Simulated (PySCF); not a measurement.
C9H11, charge +1, singlet, at a GFN2-xTB geometry (a state made from the parent by changing its charge), with bond 16-6 at 1.3 times its length. Base run: TPSS/STO-3G (PySCF).

Geometry (Å):
```xyz
20

C     -0.7993     2.7002    -0.4097
C     -0.4164     1.4066    -0.2134
C     -1.3946     0.3830     0.0276
C     -1.0117    -0.9233     0.2260
C     -1.9953    -2.0117     0.4785
C      0.3625    -1.2245     0.1858
C      1.3625    -0.2617    -0.0462
C      2.7915    -0.6779    -0.0704
C      0.9726     1.0426    -0.2439
H     -1.8393     2.9906    -0.3899
H     -0.0767     3.4817    -0.5920
H     -2.4379     0.6605     0.0497
H     -1.9096    -2.7816    -0.2868
H     -3.0133    -1.6349     0.4819
H     -1.7943    -2.4858     1.4380
H      0.7579    -2.5601     0.3884
H      2.9526    -1.4269    -0.8443
H      3.4483     0.1655    -0.2590
H      3.0679    -1.1310     0.8805
H      1.7051     1.8149    -0.4253
```
Charge +1, spin multiplicity 1.
All else is at PySCF's defaults.
Base energy -345.20351 Eh.

Variants of this job, named by their change:

| change | ΔE vs base (mEh) | SCF cycles | outcome |
|---|---|---|---|
| base | 0.000 | 10 | converged |
| init_guess = mod_huckel | 0.000 | 15 | converged |
| init_guess = vsap | 0.000 | 14 | converged |
| diis = off; damp = 0.6 (with mf.diis_start_cycle = 200; with mf.max_cycle = 150) | 0.000 | 51 | converged |
| DIIS = ADIIS | 0.000 | 25 | converged |
| level_shift = 0.3 (with mf.max_cycle = 100) | 0.000 | 10 | converged |
| solver = newton; init_guess = 1e | 0.000 | - | converged |
| diis = off (with mf.max_cycle = 100) | - | 100 | not converged |
| damp = 0.5; diis_start_cycle = 5 | 0.000 | 15 | converged |
| diis_space = 12 | 0.000 | 10 | converged |
| conv_tol_grad = 1e-7 | 0.000 | 15 | converged |
| conv_tol = 1e-6 | 0.000 | 8 | converged |
| solver = newton | 0.000 | - | converged |
